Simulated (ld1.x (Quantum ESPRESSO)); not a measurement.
## Cutoff test, molybdenum, TM

* Element: molybdenum (Mo)
* Generator: ld1.x (Quantum ESPRESSO) 7.5
* Type: norm-conserving Troullier–Martins (Kleinman–Bylander form)
* Functional: PW91
* Relativity: scalar-relativistic
* Frozen core: [Ar] 3d10
* Valence charge: 14
* Reference configuration: 4s2 4p6 4d5 5s0 5p1
* Partial waves: 4s (bound): rc 1.90 bohr; 4p (bound): rc 1.95 bohr; 4d (bound): rc 2.05 bohr
* Local potential: all-electron potential smoothed inside 1.75 bohr (lloc = -1)
* Core correction: a·sin(br)/r model core inside 1.40 bohr

Occupied shells without a wave of their own: 5p. They enter only through the test configuration that unscreens the potential, and ld1.x also counts them in the model core charge.

The pseudo-atom Hamiltonian at the reference potential is diagonalised in spherical Bessel functions j_l(qr) that vanish at 20 bohr, with q² up to the cutoff. All-electron valence levels (Ry): 4s -4.8340, 5s -0.3701, 4p -2.9334, 5p -0.1295, 4d -0.3730.

Question: How do the lowest levels (Ry) of each channel move with the cutoff, and are there ghosts?

Answer:

```
cutoff (Ry)     s #1     s #2     s #3     p #1     p #2    p #3     d #1    f #1    f #2  Σ f·Δε (mRy)
          8  -4.7869  -0.3690  -0.0314  -2.2125  -0.0940  0.0272  -0.0563  0.0761  0.2028        6034.7
         15  -4.8035  -0.3780  -0.0326  -2.8609  -0.1227  0.0170  -0.2105  0.0761  0.2028        1311.9
         25  -4.8295  -0.3787  -0.0326  -2.9325  -0.1250  0.0163  -0.3437  0.0761  0.2028         162.3
         35  -4.8328  -0.3787  -0.0326  -2.9330  -0.1251  0.0163  -0.3709  0.0761  0.2028          16.3
         50  -4.8337  -0.3791  -0.0327  -2.9334  -0.1252  0.0163  -0.3730  0.0761  0.2028           1.1
         70  -4.8340  -0.3791  -0.0327  -2.9334  -0.1252  0.0163  -0.3731  0.0761  0.2028           0.1
        400  -4.8340  -0.3791  -0.0327  -2.9334  -0.1252  0.0163  -0.3731  0.0761  0.2028           0.0
```

Result: no extra level below or beside the all-electron valence levels (s, p, d, f tested); 10 mRy is reached at 40 Ry and 1 mRy at 55 Ry.

ld1.x takes every shell without a wave as core, so the model core holds the 5p electrons as well and exchange and correlation see them twice. This cancels in the reference configuration, but the file is broken for other ones, and its errors say nothing about a proper core correction. Its largest configuration-test error is +325 meV.

Timing: the run behind this took 4.9 s of wall time on one thread (processor not recorded).
